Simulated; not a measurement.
Reactions of CH6AlBOS, SMILES `B[O][AlH][CH2]S`.

Computed with an electronic-structure code on PBE0-D4/def2-TZVP structures; ΔE is electronic, products minus reactants. CBS: MP2 limit from def2 TZ/QZ plus the TZ coupled-cluster correction, frozen cores. This one scheme is used for every species, atoms too. Functionals use def2-TZVPP. No spin–orbit coupling; open shells (•) take unrestricted orbitals. Spin–orbit coupling would lower the free atoms: a little for Al, B, C, O, S. Each species was taken in one conformer, which may not be the lowest.

```csv
reaction,HF/CBS(def2) (eV),r2SCAN-D4 (eV),PBE-D4 (eV),ωB97M-V (eV),CCSD(T)/CBS(def2) (eV)
`B[O][AlH][CH2]S` + `C[O][Al]([F])[SH]` → `BC[O][Al]([F])[SH]` + `[OH][AlH][CH2]S`,1.64,1.43,1.37,1.43,1.44
`B[O][AlH][CH2]S` + `B1C=C1` → `BB1C=C1` + `[OH][AlH][CH2]S`,1.58,1.29,1.21,1.39,1.36
`B[O][AlH][CH2]S` → Al• + B• + C• + 6 H• + O• + S•,30.33,40.57,40.75,40.58,40.34
`B[O][AlH][CH2]S` + CH₄ → `B[O][AlH][CH3]` + CH₃SH,-0.02,0.02,0.02,0.02,0.03
`B[O][AlH][CH2]S` + `OCO[SiH3]` → `BOCO[SiH3]` + `[OH][AlH][CH2]S`,0.05,-0.07,-0.09,-0.08,-0.09
```

Largest T1 diagnostic: 0.018, for Al•.

Wall-clock times of runs on species here (5 to 12 atoms): PBE-D4/def2-TZVPP single point (11 runs), 0.3 to 3.4 s each; PBE0-D4/def2-TZVP vibrational analysis (8 runs), 1.7 s to 3.2 min each. They ran on 2 to 4 threads of various AMD EPYC, Arm Neoverse and Intel Xeon processors (where recorded). Some hosts were shared, and the program was a development build.
